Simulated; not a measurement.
Reaction (substitution at a C–O bond): `FC(F)OC(F)(F)F` + ethanol → `CCOC(F)(F)F` + `OC(F)F`

Program: an electronic-structure code. Geometries: PBE0-D4/def2-TZVP. ΔE: electronic, gas phase. CCSD(T)/CBS adds triple-zeta CCSD(T) − MP2 to the extrapolated MP2 energy (def2 sets, frozen cores). DFT in def2-TZVPP. One conformer a species, not always the lowest.

`FC(F)OC(F)(F)F`:

```xyz
9

F    -1.160   -1.316   -0.155
C    -0.755   -0.493    0.821
F     0.135   -1.158    1.568
O    -0.205    0.666    0.314
C     0.674    0.617   -0.732
F     1.557   -0.365   -0.616
F     0.043    0.470   -1.890
F     1.312    1.772   -0.748
H    -1.602   -0.193    1.438
```

`CCO`:

Z-matrix (Å, degrees):
```
C
C 1 1.513
H 1 1.092 2 110.6
H 1 1.093 2 110.8 3 120.4
H 1 1.095 2 111.1 3 -120.1
O 2 1.413 1 112.9 3 56.8
H 2 1.099 1 110.2 3 -178.8
H 2 1.093 1 110.3 3 -60.9
H 6 0.961 2 108.2 1 58.8
```

`CCOC(F)(F)F`:

```xyz
12

C     0.192   -0.304   -1.769
C    -0.431   -0.139   -0.411
O     0.626    0.173    0.511
C     0.261    0.368    1.777
F    -0.598    1.390    1.920
F    -0.338   -0.706    2.317
F     1.343    0.638    2.489
H    -0.583   -0.544   -2.501
H     0.925   -1.112   -1.765
H     0.690    0.615   -2.082
H    -0.926   -1.057   -0.084
H    -1.160    0.676   -0.403
```

`OC(F)F`:

```xyz
6

O     0.274    0.954   -0.448
C     0.165   -0.223    0.195
F    -0.143   -1.228   -0.661
F    -0.838   -0.199    1.107
H    -0.563    1.147   -0.889
H     1.106   -0.450    0.697
```

**Question.** Is it downhill or uphill in electronic energy at CCSD(T)/CBS, and by how much? (Estimate.)

**Answer.** The calculation gave: Downhill: ΔE = -53.2 kJ/mol.

**Question.** What do these levels give: PBE-D4, PBE0, CCSD/def2-TZVPP, CCSD(T)/def2-TZVPP, MP2/def2-QZVPP, SCS-MP2/def2-QZVPP? (Best estimate.)

**Answer.** Computed: PBE-D4 -52.3, PBE0 -53.3, CCSD/def2-TZVPP -52.5, CCSD(T)/def2-TZVPP -52.3, MP2/def2-QZVPP -54.3, SCS-MP2/def2-QZVPP -53.6 kJ/mol.

Largest T1 diagnostic among the species: 0.012.

Wall-clock times of runs on species here (6 to 12 atoms): PBE0-D4/def2-TZVPP single point (4 runs), 1.4 to 8 s each on 2 threads, plus one NVIDIA H100 GPU for one of the runs; PBE0-D4/def2-TZVP vibrational analysis (3 runs), 39 s to 1.7 min each on 2 threads, plus one NVIDIA H100 GPU for one of the runs. The processor was AMD EPYC 7R13 (where recorded). Some hosts and some GPUs were shared with other jobs. The program was a development build.
